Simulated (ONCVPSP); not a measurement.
Scattering properties, ONCV potential for polonium

```json
{
  "Element": "polonium (Po)",
  "Generator": "ONCVPSP 4.0.1",
  "Type": "optimised norm-conserving Vanderbilt (ONCV)",
  "Functional": "PBE",
  "Relativity": "scalar-relativistic",
  "Frozen core": "[Kr] 4d10 4f14",
  "Valence charge": "24",
  "Reference configuration": "5s2 5p6 5d10 6s2 6p2 (charge +2)",
  "Partial waves": "5s+6s: rc 1.35 bohr, ncon 4, nbas 8, qcut 8 1/bohr, 2 projectors; 5p+6p: rc 1.25 bohr, ncon 4, nbas 8, qcut 13.7 1/bohr, 2 projectors; 5d: rc 1.20 bohr, ncon 3, nbas 8, qcut 6.7 1/bohr, 3 projectors, debl 1.1 Ha",
  "Local potential": "polynomial inside 1.15 bohr (lpopt 4, dvloc0 3 Ha)",
  "Core correction": "Teter function, fcfact 3.5, rcfact 1.65"
}
```

In the d channel the program set the typed energies aside and used -1.892, 0.250, 1.350 Ha.

The phase is arctan(r·R′/R) of the radial function R(r), unwrapped; energies in Ha, scanned from -8 to 5 Ha. A pole is an energy at which the radial function vanishes at the test radius. The pseudo phase is shifted by a multiple of π to meet the all-electron one at the reference energy, and phase errors are pseudo minus all-electron; the curves can meet again beyond the range given. Levels narrower than the energy grid can be missing from the lists of poles.

| channel | radius (bohr) | reference energy (Ha) | poles, all-electron | poles, pseudo | unbroken range about the reference energy with phases within 0.05 rad | phase error 1 Ha above the reference energy (rad) |
| --- | --- | --- | --- | --- | --- | --- |
| s | 1.37 | -1.25 | -6.47 | -6.47 | the whole range | -0.002 |
| p | 1.27 | -0.78 | -2.90 | -2.90 | the whole range | -0.000 |
| d | 1.22 | -1.89 | 1.77 | 1.77 | the whole range | -0.000 |

Phases in the s channel:

```
E (Ha)  all-electron  pseudo
 -7.96         0.618   0.615
 -7.60        -0.309  -0.312
 -7.24        -1.143  -1.143
 -6.88        -1.432  -1.432
 -6.52        -1.559  -1.560
 -6.16        -1.633  -1.634
 -5.80        -1.684  -1.685
 -5.44        -1.724  -1.724
 -5.08        -1.758  -1.758
 -4.72        -1.789  -1.790
 -4.36        -1.820  -1.821
 -4.00        -1.852  -1.852
 -3.64        -1.886  -1.887
 -3.28        -1.924  -1.925
 -2.92        -1.969  -1.970
 -2.56        -2.022  -2.023
 -2.20        -2.089  -2.089
 -1.84        -2.174  -2.174
 -1.48        -2.286  -2.286
 -1.12        -2.439  -2.439
 -0.76        -2.650  -2.651
 -0.40        -2.930  -2.931
 -0.04        -3.257  -3.261
  0.32        -3.575  -3.581
  0.68        -3.832  -3.840
  1.04        -4.022  -4.031
  1.40        -4.160  -4.169
  1.76        -4.261  -4.271
  2.12        -4.337  -4.347
  2.48        -4.396  -4.407
  2.84        -4.443  -4.455
  3.20        -4.482  -4.495
  3.56        -4.514  -4.528
  3.92        -4.541  -4.556
  4.28        -4.565  -4.581
  4.64        -4.585  -4.604
  5.00        -4.603  -4.624
```

Timing: the ONCVPSP run behind this needed 3.9 s (wall time) on one thread (processor not recorded).
